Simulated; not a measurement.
Saddle point of C2H11NSi, closed shell (CH₇NSi ([CH3][SiH2][NH2]) + CH₄ → C₂H₈Si (C[SiH2]C) + NH₃; bonds formed: Si1–C7, N2–H6; bonds broken: Si1–N2, H6–C7), PBE0-D4/def2-TZVP structure:

Si1  (-0.228, -0.449, -0.790)
N2  (0.300, -1.535, 0.653)
H3  (0.150, -1.490, -1.834)
H4  (-1.681, -0.340, -1.080)
C5  (0.993, 0.923, -1.152)
H6  (-0.091, -0.593, 1.194)
C7  (-0.902, 0.767, 1.138)
H8  (1.283, -1.785, 0.685)
H9  (-0.268, -2.362, 0.798)
H10  (1.713, 1.008, -0.333)
H11  (0.483, 1.886, -1.220)
H12  (1.539, 0.738, -2.079)
H13  (-1.843, 0.430, 1.592)
H14  (-0.285, 1.198, 1.941)
H15  (-1.163, 1.606, 0.486)
(Å)

Energies are electronic, without zero-point energy. Barriers and step energies count from the start structure reached by relaxing down the imaginary mode; all methods use the PBE0-D4 structures, on which another method's saddle can fall below an end. Program: an electronic-structure code. Basis: def2-TZVPP, with def2-QZVPP for the basis limit. Cores are frozen in the correlated methods. B3LYP uses VWN-RPA correlation. Extrapolation: Hartree–Fock as exp(−7.88 √X), correlation as X^−2.97.

```
      method  barrier (kcal/mol)  step energy (kcal/mol)
       SPW92               49.07                    9.81
      PBE-D4                   ?                    9.81
     BLYP-D4               62.67                   11.41
   r2SCAN-D4               61.53                   11.28
      B97M-V                   ?                   11.19
     PBE0-D4               61.10                   10.35
    B3LYP-D4               65.76                   11.77
  r2SCAN0-D4               63.92                   11.43
    BHLYP-D4                   ?                   12.49
CAM-B3LYP-D4               67.32                   12.20
     wB97X-V               66.28                   11.21
     wB97M-V               64.50                   11.06
      B2PLYP               67.70                   12.09
    PBE-QIDH               64.54                   11.18
  RPA on PBE               66.42                   11.10
          HF               84.77                   14.07
         MP2               65.01                   11.60
        CCSD               69.24                   11.52
     CCSD(T)               66.29                   11.18
```

(1) Fill in the withheld barriers. (Judge from chemistry; the value comes from the calculation.)

T1 diagnostic: at most 0.010.

Results:

(1) By the calculation: B97M-V 65.54; BHLYP-D4 70.85; PBE-D4 57.04 kcal/mol. Each is the energy of the saddle less that of the start structure, by the same method.

For comparison, the barrier by CCSD(T) at an estimated basis limit (MP2 extrapolated from triple and quadruple zeta, plus CCSD(T) − MP2 in triple zeta) is 66.21 kcal/mol.

Labels in which every atom is bracketed show which atoms are joined, not bond orders.

For scale, one of the runs: CCSD(T)/def2-TZVPP, 289 basis functions, launched by `dft run in.yaml --threads 8 --pin off --events-out ev --progress --plain --max-ram 19148MiB`. The run took 59 s on 8 CPU threads of a Oxide Virtual Turin-like (shared host), with 9 GiB of host memory at its peak.
